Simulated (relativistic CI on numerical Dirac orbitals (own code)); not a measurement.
## Calculated levels, Rn25+

Method of calculation: Dirac-Coulomb-Breit CI, orbitals from a KLI potential per configuration, a model potential for QED, unscaled Slater integrals (own radial code, finite nucleus).

Configurations in the expansion (outside the closed core [Kr] 4d10): 4f¹⁴5s, 4f¹⁴5p, 4f¹³5s², 4f¹⁴5d, 4f¹²5s5p², 4f¹³5s5p, 4f¹²5s²5p, 4f¹⁴5f, 4f¹³5p², 4f¹⁴5g, 4f¹²5s5d², 4f¹²5s²5d, 4f¹³5p5d, 4f¹³5s5d, 4f¹⁴6s, 4f¹²5s5p5d. Levels of other configurations are missing.

The lowest level is 4f¹⁴5s ²S1/2, with 100 % of that term; Hund's rules for 4f¹⁴5s give ²S with J = 1/2, in agreement.

```
No.  Configuration  Term     J   E (eV)    %            jj configuration (%)
  1         4f¹⁴5s    ²S   1/2    0.000  100                        5s (100)
  2         4f¹⁴5p   ²P°   1/2   56.147  100                     5p1/2 (100)
  3        4f¹³5s²   ²F°   7/2   79.715   99                    4f7/2^7 (99)
  4        4f¹³5s²   ²F°   5/2   86.855   99            4f5/2^5 4f7/2^8 (99)
  5         4f¹⁴5p   ²P°   3/2  101.410  100                     5p3/2 (100)
  6       4f¹³5s5p    ⁴D   7/2  128.690   36          4f7/2^7 5s 5p1/2 (100)
  7       4f¹³5s5p    ²G   7/2  132.570   34           4f7/2^7 5s 5p1/2 (96)
  8       4f¹³5s5p    ⁴G   9/2  132.926   38           4f7/2^7 5s 5p1/2 (98)
  9       4f¹³5s5p    ²D   5/2  133.389   28           4f7/2^7 5s 5p1/2 (94)
 10       4f¹³5s5p    ⁴G   5/2  136.128   56   4f5/2^5 4f7/2^8 5s 5p1/2 (96)
 11       4f¹³5s5p    ²D   5/2  140.228   34   4f5/2^5 4f7/2^8 5s 5p1/2 (97)
 12       4f¹³5s5p    ²G   7/2  140.340   42   4f5/2^5 4f7/2^8 5s 5p1/2 (97)
 13       4f¹³5s5p    ⁴F   3/2  140.979   49   4f5/2^5 4f7/2^8 5s 5p1/2 (98)
 14       4f¹³5s5p    ⁴G  11/2  173.926  100          4f7/2^7 5s 5p3/2 (100)
 15       4f¹³5s5p    ²D   3/2  175.183   66           4f7/2^7 5s 5p3/2 (96)
 16       4f¹³5s5p    ⁴D   5/2  175.680   41           4f7/2^7 5s 5p3/2 (97)
 17       4f¹³5s5p    ⁴F   7/2  176.440   33           4f7/2^7 5s 5p3/2 (99)
 18       4f¹³5s5p    ⁴F   9/2  176.534   59          4f7/2^7 5s 5p3/2 (100)
 19       4f¹³5s5p    ⁴D   1/2  179.904  100  4f5/2^5 4f7/2^8 5s 5p3/2 (100)
 20       4f¹³5s5p    ⁴D   3/2  181.695   50   4f5/2^5 4f7/2^8 5s 5p3/2 (96)
 21       4f¹³5s5p    ²G   9/2  182.209   57   4f5/2^5 4f7/2^8 5s 5p3/2 (96)
 22       4f¹³5s5p    ⁴F   5/2  183.280   34   4f5/2^5 4f7/2^8 5s 5p3/2 (89)
 23       4f¹³5s5p    ⁴F   7/2  183.745   31   4f5/2^5 4f7/2^8 5s 5p3/2 (99)
 24       4f¹³5s5p    ²D   5/2  184.933   73           4f7/2^7 5s 5p3/2 (90)
 25       4f¹³5s5p    ²G   9/2  185.071   83           4f7/2^7 5s 5p3/2 (94)
 26       4f¹³5s5p    ²F   7/2  186.812   73           4f7/2^7 5s 5p3/2 (96)
 27         4f¹⁴5d    ²D   3/2  188.912   86                      5d3/2 (86)
 28       4f¹³5s5p    ²D   3/2  192.045   67   4f5/2^5 4f7/2^8 5s 5p3/2 (85)
 29       4f¹³5s5p    ²G   7/2  192.303   72   4f5/2^5 4f7/2^8 5s 5p3/2 (97)
 30    4f¹³5p²(1S)   ²F°   7/2  193.345   34            4f7/2^7 5p1/2^2 (99)
```

Energies count from the lowest computed level; ° marks odd parity. Percentages are summed over parent terms; the parents shown are those of the largest component, closed shells are left out there. Filled j subshells are mostly left out of the jj labels.

The mean weight of the leading LS term, summed over parents, in these 30 levels is 63 %, and that of the leading jj configuration (from the same eigenvectors) 96 %, so jj coupling describes them better and the LS labels are nominal.

At this charge transitions that keep the count of f electrons are usually good to a few per cent. Levels that differ in their count of f electrons can be misplaced by several ten thousand cm⁻¹, since the correlation energy of f electrons is missing or only estimated; rates across such gaps can be off by orders of magnitude.

LS names give the leading component of a level, which can be under half, so a name can repeat, a term be missing and a line seem to break the LS rules.

Timing: the calculation behind this took 3.2 s of wall time on one thread (processor not recorded).
